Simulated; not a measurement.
Task: All-electron atom: the francium anion Fr- in [Rn] 7s2. All-electron calculation, scalar-relativistic Kohn-Sham, PBE, spin-polarised, spherical densities, point nucleus; hard spherical wall at 15 bohr. Program: a radial shooting solver on a logarithmic mesh with Libxc functionals. Some entries of the table are withheld. Estimate them.

orbital  occ.  eigenvalue (eV)  <r> (bohr)  <1/r> (bohr^-1)
1s          2              (1)     0.01479            111.6
2s          2        -18549.31     0.06218            26.25
2p          6        -15671.39     0.05719            22.50
3s          2        -4572.524      0.1604            9.709
3p          6        -3761.836      0.1635              (2)
3d         10        -2999.720      0.1484            8.064
4s          2        -1103.246         (3)            4.211
4p          6        -838.0335      0.3751              (4)
4d         10        -551.3421      0.3914            3.380
4f         14        -240.1452      0.3972            3.019
5s          2        -217.7587      0.7497            1.842
5p          6        -139.5178      0.8475            1.588
5d         10         -53.5951       1.034            1.272
6s          2         -24.4321       1.762           0.7375
6p          6          -8.1984       2.266           0.5649
7s          2           0.9948       6.440           0.1907
7p          0              (5)       8.391           0.1364
6d          0           2.7114       8.091           0.1473

Result: 
(1) 1s eigenvalue (eV): -101416.3
(2) 3p <1/r> (bohr^-1): 8.639
(3) 4s <r> (bohr): 0.3501
(4) 4p <1/r> (bohr^-1): 3.747
(5) 7p eigenvalue (eV): 2.0849

Timing: the calculation behind this needed 0.45 s of wall time on one thread (processor not recorded).
